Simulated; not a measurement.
Species: N2+. Configuration: [He] 2s2 2p1 (the NIST ground configuration). Method: non-relativistic Kohn-Sham, AM05, spin-polarised, spherical densities, point nucleus; open shells are filled with parallel spins first; computed with a radial shooting solver on a logarithmic mesh with Libxc functionals.

Unscreened Slater integrals over Kohn-Sham orbitals (hartree). They are taken over the spin-up orbitals.

integral,value
"F0(2p,2p)",0.81163
"F2(2p,2p)",0.37857
"F0(2p,2s)",0.78935
"G1(2p,2s)",0.48182
"F0(2p,1s)",1.1329
"G1(2p,1s)",0.13875
"F0(2s,2s)",0.77567
"F0(2s,1s)",1.0904
"G0(2s,1s)",0.087889
"F0(1s,1s)",4.0866

Derived for the open shells (J is the average intra-shell exchange parameter used in DFT+U). 2p: J = F2/5 = 0.07571 hartree.

Cost: the calculation behind this took 0.08 s (wall time) on one thread (processor not recorded).
